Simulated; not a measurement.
Reactions of C2H9GeP, SMILES `[CH3][GeH]([CH3])[PH2]`.

Program: an electronic-structure code. Geometries: PBE0-D4/def2-TZVP. ΔE: electronic, gas phase. CCSD(T)/CBS adds triple-zeta CCSD(T) − MP2 to the extrapolated MP2 energy (def2 sets, frozen cores). This one scheme is used for every species, atoms too. For atomizations the MP2-based limit and the directly extrapolated one differ by several kJ/mol either way, and by 10 to 25 for some Ge, Se and Sn compounds, so smaller differences from it don't rank the levels. Functionals use def2-TZVPP. No spin–orbit coupling; open shells (•) take unrestricted orbitals. Spin–orbit coupling would lower the free atoms: a little for C; clearly for Ge. For Ge, Se outer-core shells are correlated without core-valence functions, so the limit isn't a true one: a few kJ/mol of doubt a bond, and 10 to 20 or more in all where bonds break to atoms. Scalar relativity is left out up to krypton. One conformer a species, not always the lowest.

```tsv
reaction	ωB97M-V (kcal/mol)	MP2/CBS(def2) (kcal/mol)	CCSD/CBS(def2) (kcal/mol)
`[CH3][GeH]([CH3])[PH2]` + `CN[SiH3]` → `CN([SiH3])P` + `[CH3][GeH2][CH3]`	10.2	10.8	10.8
`[CH3][GeH]([CH3])[PH2]` + `C[SiH2][GeH3]` → `C[SiH2][GeH2][PH2]` + `[CH3][GeH2][CH3]`	0.4	0.2	0.2
`[CH3][GeH]([CH3])[PH2]` → 2 C• + Ge• + 9 H• + P•	1037.3	1032.7	1025.0
`[CH3][GeH]([CH3])[PH2]` + `C#C` → `C#[C][GeH]([CH3])[CH3]` + PH₃	0.2	0.4	0.2
`[CH3][GeH]([CH3])[PH2]` + BH₃ → `[BH2][GeH]([CH3])[CH3]` + PH₃	9.5	11.1	8.9
`[CH3][GeH]([CH3])[PH2]` + PH₃ → `PP` + `[CH3][GeH2][CH3]`	6.7	7.0	6.7
`[CH3][GeH]([CH3])[PH2]` + SiH₄ → `[CH3][GeH]([SiH3])[PH2]` + CH₄	-7.8	-7.8	-8.0
`[CH3][GeH]([CH3])[PH2]` + `SC=[Se]` → `PSC=[Se]` + `[CH3][GeH2][CH3]`	5.5	4.6	5.5
`[CH3][GeH]([CH3])[PH2]` + `PBS` → `PBSP` + `[CH3][GeH2][CH3]`	6.1	5.8	6.3
```

(1) Give the CCSD(T)/CBS values in the same order. (Best estimate.)

Largest T1 diagnostic: 0.017, for `SC=[Se]`.

## Answers

(1) Computed: 10.9, 0.3, 1036.6, 0.4, 9.2, 6.8, -8.3, 5.3, 6.2 kcal/mol.

Wall-clock times of runs on species here (4 to 13 atoms): PBE0-D4/def2-TZVPP single point (19 runs), 0.25 to 17 s each on 2 to 4 threads, plus one NVIDIA H100 GPU for one of the runs; PBE0-D4/def2-TZVP vibrational analysis (15 runs), 1.7 s to 4.2 min each on 2 to 4 threads. They ran on various AMD EPYC, Arm Neoverse and Intel Xeon processors (where recorded). Some hosts and some GPUs were shared, and the program was a development build.
